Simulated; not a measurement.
Correlation energies from several functionals, in hartree. Species: Fr [Rn] 7s1; F2+ [He] 2s2 2p3. Calculated with a radial shooting solver on a logarithmic mesh with Libxc functionals: non-relativistic Kohn-Sham, LDA (Slater exchange, Perdew-Wang correlation), spin-polarised, spherical densities, point nucleus. Every spin shell is full or empty, so the densities are truly spherical. Functionals are evaluated on that one density, not self-consistently.

functional,Fr,F2+
PW92,-9.0785,-0.48605
Wigner,-4.6672,-0.27787
Chachiyo,-8.9818,-0.47008
PBE,-5.3673,-0.19385
PBEsol,-6.0037,-0.23438
LYP,-4.7048,-0.21818
AM05,-8.5644,-0.43435
revTPSS,-5.4090,-0.20657
Tao-Mo,-5.2483,-0.16734

Timing: of two timed runs behind this, the shorter took 0.08 s of wall time and the longer 0.28 s, on one thread (processor not recorded).
